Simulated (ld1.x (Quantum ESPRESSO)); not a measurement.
**Scattering properties, PAW potential for hydrogen (H)**

ld1.x (Quantum ESPRESSO) 7.5 input, shortened:

```
&input
   title='H', zed=1., rel=1, dft='PBE', iswitch=3,
   config='1s1'
 /
 &inputp
   pseudotype=3, lpaw=.true., tm=.true., lloc=-1, rcloc=1.50,
   nlcc=.false.,
   which_augfun='PSQ', rmatch_augfun_nc=.true.
 /
2
1S  1  0   1.00   0.00  1.40  1.55  0.0
1S  1  0   0.00   2.80  1.40  1.55  0.0
 &test
   configts(1)='1s1'
 /
```

The phase is arctan(r·u′/u) with u = r·R(r), unwrapped; energies in Ry, scanned from -2 to 5 Ry. A pole is an energy at which the radial function vanishes at the test radius. The pseudo phase is shifted by a multiple of π to meet the all-electron one at the reference energy, and phase errors are pseudo minus all-electron; the curves can meet again beyond the range given. Levels narrower than the energy grid can be missing from the lists of poles.

```
channel  radius (bohr)  reference energy (Ry)  poles, all-electron  poles, pseudo  unbroken range about the reference energy with phases within 0.05 rad  phase error 1 Ry above the reference energy (rad)
      s           1.70                  -0.48                 0.86           0.86                                                        the whole range                                             -0.000
```

Phases in the s channel:

| E (Ry) | all-electron | pseudo |
| --- | --- | --- |
| -2.00 | 1.032 | 1.031 |
| -1.76 | 0.966 | 0.966 |
| -1.52 | 0.873 | 0.873 |
| -1.28 | 0.734 | 0.734 |
| -1.04 | 0.512 | 0.512 |
| -0.80 | 0.148 | 0.148 |
| -0.56 | -0.355 | -0.355 |
| -0.32 | -0.816 | -0.816 |
| -0.08 | -1.118 | -1.118 |
| 0.16 | -1.304 | -1.304 |
| 0.40 | -1.425 | -1.425 |
| 0.64 | -1.510 | -1.510 |
| 0.88 | -1.575 | -1.575 |
| 1.12 | -1.628 | -1.628 |
| 1.36 | -1.673 | -1.673 |
| 1.60 | -1.714 | -1.714 |
| 1.84 | -1.752 | -1.752 |
| 2.08 | -1.790 | -1.790 |
| 2.32 | -1.828 | -1.828 |
| 2.56 | -1.869 | -1.869 |
| 2.80 | -1.915 | -1.915 |
| 3.04 | -1.967 | -1.967 |
| 3.28 | -2.028 | -2.028 |
| 3.52 | -2.103 | -2.103 |
| 3.76 | -2.197 | -2.198 |
| 4.00 | -2.320 | -2.321 |
| 4.24 | -2.484 | -2.486 |
| 4.48 | -2.703 | -2.705 |
| 4.72 | -2.979 | -2.982 |
| 4.96 | -3.288 | -3.293 |

The calculation behind this took 0.28 s of wall time on one thread (processor not recorded).
